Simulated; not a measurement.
A made-up structure of C2H4BCl, singlet:

```tsv
atom	x (Å)	y (Å)	z (Å)
B1	0.1268	1.0809	-1.2504
C2	-0.1764	0.0724	-0.3566
C3	0.2232	-0.4712	0.9559
Cl4	-1.5037	-0.7623	-1.2050
H5	0.3390	1.9155	-2.0471
H6	1.0399	0.1227	1.3715
H7	0.7466	-0.4477	-0.3921
H8	-0.6113	-0.4502	1.6635
```

It is relaxed with PBE-D4/def2-SVP and then PBE0-D4/def2-TZVP. Atoms count as bonded within 1.22 times the sum of their covalent radii (H–H: 0.88 Å). The end point is not checked to be a true minimum.

**Question.** Does its bonding change? (Judge from chemistry; the calculation decides.)

**Answer.** By the calculation: Yes. Formed: B1–Cl4, C2–H5, C3–H7; broken: B1–H5, C2–Cl4, C2–H7.

Where it ends: The first stage lowers the energy by 4.17 eV in 27 steps. It ends as C₂H₄BCl ([CH3][CH][B][Cl]):
```
atom    x (Å)    y (Å)    z (Å)
  B1  -0.8719   0.2667  -1.4279
  C2   0.2128   0.4512  -0.5943
  C3   0.4534  -0.0947   0.7843
 Cl4  -2.1775   0.0634  -2.4697
  H5   0.9989   1.0851  -1.0078
  H6   0.5825   0.7121   1.5124
  H7   1.3601  -0.7066   0.8149
  H8  -0.3742  -0.7171   1.1278
```

Labels in which every atom is bracketed show which atoms are joined, not bond orders.

For scale, one of the runs: PBE0-D4/def2-TZVP relaxation, 154 basis functions, launched by `dft run in.yaml --threads 2 --pin off --events-out ev --progress --plain --max-ram 4352MiB`. The run took about 120 s on 2 CPU threads of an Arm Neoverse V1 (shared host).
